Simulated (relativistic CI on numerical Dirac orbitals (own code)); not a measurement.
# Slater and spin-orbit integrals, Rf65+

Calculated at this level of theory: Dirac-Coulomb-Breit CI, orbitals from a KLI potential per configuration, QED by a radiative potential, unscaled Slater integrals (own radial code, finite nucleus).

Slater integrals F^k, G^k are unscaled and averaged over j, outside the closed core [Ar] 3d10; ζ comes from projecting the Hamiltonian with its Breit term on Σ l·s of the shell.

- 4s²4p⁶4d³: F^2(4d,4d) = 384550, F^4(4d,4d) = 262030, ζ(4d) = 356730 cm⁻¹; <r>(4d) = 0.2577, <r^2>(4d) = 0.07617 (bohr units).
- 4s²4p⁶4d²4f: F^2(4d,4d) = 384360, F^4(4d,4d) = 261900, ζ(4d) = 356420, F^2(4d,4f) = 389950, F^4(4d,4f) = 252040, G^1(4d,4f) = 368500, G^3(4d,4f) = 263220, G^5(4d,4f) = 196230, ζ(4f) = 78955 cm⁻¹; <r>(4d) = 0.2579, <r^2>(4d) = 0.07626, <r>(4f) = 0.2349, <r^2>(4f) = 0.06209 (bohr units).
- 4s²4p⁵4d⁴: ζ(4p) = 3.1586e+06, F^2(4d,4d) = 384510, F^4(4d,4d) = 262000, F^2(4p,4d) = 383230, G^1(4p,4d) = 468410, G^3(4p,4d) = 300560, ζ(4d) = 356010 cm⁻¹; <r>(4p) = 0.2567, <r^2>(4p) = 0.07512, <r>(4d) = 0.2578, <r^2>(4d) = 0.07618 (bohr units).

(1) Give the Racah parameters of the d shell in 4s²4p⁶4d³.

Averages of the first 10 configurations, taken without configuration mixing, which lowers the lowest level and can move excited configurations by several eV; other configurations of the list can lie among them:

| Configuration | Parity | States | Average energy above the lowest level (eV) |
| --- | --- | --- | --- |
| 4s²4p⁶4d³ | even | 120 | 202.7 |
| 4s²4p⁶4d²4f | odd | 630 | 597.3 |
| 4s²4p⁵4d⁴ | odd | 1260 | 755.2 |
| 4s4p⁶4d⁴ | even | 420 | 1359.3 |
| 4s4p⁶4d³4f | odd | 3360 | 1750.2 |
| 4s²4p⁶4d4f5s | odd | 280 | 1844.7 |
| 4s²4p⁶4d²5s | even | 90 | 1451.2 |
| 4s²4p⁶4d²5p | odd | 270 | 1721.2 |
| 4s²4p⁶4d²5d | even | 450 | 1980.1 |
| 4s²4p⁵4d³5s | odd | 1440 | 2001.0 |

## Answers

(1) B = F²/49 − 5F⁴/441 = 4877 cm⁻¹ and C = 35F⁴/441 = 20796 cm⁻¹.

Time and hardware: the calculation behind this took 2.5 s of wall time on one thread of AMD EPYC 7R43 (Zen 3). The host was shared, so the time is rough.
